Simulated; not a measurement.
Reaction (ligand exchange at the Si–C bond): `CC(N)[SiH2]N` + `N[SiH](N)Cl` → `N[SiH2]N[SiH](N)Cl` + `CCN`

Gas-phase electronic energies from the program, PBE0-D4/def2-TZVP geometries. CCSD(T)/CBS is the MP2 limit (def2-TZVPP, def2-QZVPP) plus CCSD(T) − MP2 in def2-TZVPP, frozen cores. Functionals use def2-TZVPP. B3LYP here is the variant with VWN-RPA as its local correlation; programs differ in this. One conformer a species, not always the lowest.

Question: Is it downhill or uphill in electronic energy at CCSD(T)/CBS, and by how much? (Estimate.)

Answer: Computed: Downhill: ΔE = -20.8 kcal/mol.

Question: What do these levels give: PBE0-D4, B3LYP-D4, PBE, PBE0, HF/def2-TZVPP, MP2/def2-TZVPP, CCSD/def2-TZVPP, CCSD(T)/def2-TZVPP, MP2/def2-QZVPP, SCS-MP2/def2-QZVPP, MP2/CBS(def2), CCSD/CBS(def2)? (An estimate is asked.)

Answer: The calculation gave: PBE0-D4 -20.4, B3LYP-D4 -21.6, PBE -19.1, PBE0 -19.9, HF/def2-TZVPP -23.3, MP2/def2-TZVPP -21.2, CCSD/def2-TZVPP -21.3, CCSD(T)/def2-TZVPP -21.1, MP2/def2-QZVPP -21.0, SCS-MP2/def2-QZVPP -21.4, MP2/CBS(def2) -20.9, CCSD/CBS(def2) -20.9 kcal/mol.

Largest T1 diagnostic among the species: 0.010.

In def2-TZVPP, CCSD(T) changes the Hartree–Fock value by +2.1 kcal/mol (the triples alone add +0.2 kcal/mol) and MP2 changes it by +2.1 kcal/mol. From PBE to PBE0 (25 % exact exchange), in def2-TZVPP and without D4, ΔE moves by −0.8 kcal/mol.

Wall-clock times of runs on species here (9 to 15 atoms): PBE0-D4/def2-TZVPP single point (4 runs), 1.2 to 5.5 s each on 2 to 4 threads, plus one NVIDIA H100 GPU for one of the runs; PBE0-D4/def2-TZVP vibrational analysis (2 runs), 47 s to 2.4 min each on 2 threads. They ran on AMD EPYC 7R13 or Arm Neoverse V2 (where recorded). Some hosts and some GPUs were shared, so the times are rough. The program was a development build.
